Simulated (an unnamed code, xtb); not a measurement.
One start relaxed at several levels (xtb for GFN2-xTB, else the unnamed code in def2-TZVP with def2 ECPs; the unnamed code runs restricted): HfF4, start shape: square planar.

```xyz
5

Hf     0.0000     0.0000     0.0000
F     -0.1285     1.7908    -1.6437
F     -2.3115     0.4194     0.6375
F      0.1285    -1.7908     1.6437
F      2.3115    -0.4194    -0.6375
```
Charge 0, spin multiplicity 1.

The start has about D4h symmetry, which a relaxation tends to keep; saddle points are then followed down their imaginary modes, and whether a run stops on one can hang on numerical noise. Bonds are judged by distance (1.2 times the sum of covalent radii, 1.32 for bridging hydrogen, 1.5 where pieces are held stiffly; atoms across a flat four-ring of two O, N, S or halogen bridges, and doubly bridged s-block atoms, are not joined).

```csv
level,first stationary point,lowering from it (kcal/mol),final structure,point group,F–Hf bonds (Å),lowest mode (cm⁻¹),"rough cost (core-s, shared machine)"
GFN2-xTB,"saddle of order 2, 113i, 56i cm⁻¹",23.0,"same bonds, tetrahedral",Td,1.821,120,-
PBE,"saddle of order 2, 180i, 66i cm⁻¹",51.4,"same bonds, tetrahedral",Td,1.912,159,80
PBE0,"saddle of order 2, 179i, 46i cm⁻¹",51.0,"same bonds, tetrahedral",Td,1.897,165,100
```

Spin–orbit coupling is left out, which matters for heavy atoms.
